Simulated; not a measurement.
The gradient vanishes at this geometry of Si(Me)Cl3 (point group C2v).

```xyz
8

C     -1.1342     0.0000     0.0000
Si     0.7183     0.0000     0.0000
Cl     2.8365     0.0000     0.0000
Cl     0.8148    -2.1837     0.0000
Cl     0.8148     2.1836     0.0000
H     -2.2312     0.0002     0.0000
H     -0.9094     1.0804     0.0000
H     -0.9095    -1.0805     0.0000
```
Charge 0, spin multiplicity 1.

### Question
A frequency calculation with PBE/def2-TZVP, restricted follows. What does it show?

### Answer
Saddle of order 3, 1598i, 348i, 125i cm⁻¹. Vibrational wavenumbers (cm⁻¹): 1598i, 348i, 125i, 203, 243, 254 (the lowest ones). The lowest imaginary mode moves mainly H7, H8, H6. Stepping along it and relaxing lowers the energy by 134.7 kcal/mol: the bonds are kept (that point against this one: Cl–Si 2.06 against 2.12/2.19 Å; sorted bond angles differing by up to 70°), and the point group is then C3v (first-order saddle, 157i cm⁻¹). Further pushes lead 1.51 kcal/mol lower still, to a minimum (same bonds; C3v). The drop is so large because the starting geometry is flat: both carbon and silicon go from planar to tetrahedral coordination.
